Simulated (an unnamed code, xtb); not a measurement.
One start relaxed at several levels (xtb for GFN2-xTB, else the unnamed code in def2-TZVP; the unnamed code runs restricted): C4H5O2 (charge +1), drawn as Cc1c(O)[c+]1O.

```xyz
11

C      0.2955    -1.4500     1.0184
O      1.5231     0.8856    -1.8104
O     -1.7843     1.6067    -0.1201
C     -0.6414     0.8287    -0.2427
C      0.1164    -0.2523     0.1568
C      0.5643     0.5661    -0.8591
H      1.3777    -1.6257     1.1885
H     -0.1485    -2.3350     0.5181
H     -0.2092    -1.2843     1.9925
H      1.3923     1.6891    -2.4119
H     -2.4860     1.3708     0.5701
```
Charge +1, spin multiplicity 1.

Bonds are judged by distance (1.2 times the sum of covalent radii, 1.32 for bridging hydrogen, 1.5 where pieces are held stiffly; atoms across a flat four-ring of two O, N, S or halogen bridges, and doubly bridged s-block atoms, are not joined).

```
level                first stationary point  lowering from it (kcal/mol)  final structure  point group   C–C bonds (Å)   C–O bonds (Å)   C–H bonds (Å)  lowest mode (cm⁻¹)  rough cost (core-s, shared machine)
-------------------  ----------------------  ---------------------------  ---------------  -----------  --------------  --------------  --------------  ------------------  -----------------------------------
GFN2-xTB                            minimum                          0.0       same bonds           C1  1.393 to 1.449  1.272 to 1.278  1.087 to 1.092                  42                                    -
B3LYP (VWN5)-D3(BJ)                 minimum                          0.0       same bonds           Cs  1.372 to 1.469  1.288 to 1.290  1.087 to 1.093                  30                                  600
```

GFN2-xTB: Another start of this set ends 19.3 kcal/mol lower at this level (C1=COC=[O+]C1; Cs).
B3LYP (VWN5)-D3(BJ): Another start of this set ends 11.4 kcal/mol lower at this level (C3H5 + CO2, closest contact C···O 2.57 Å; C1).
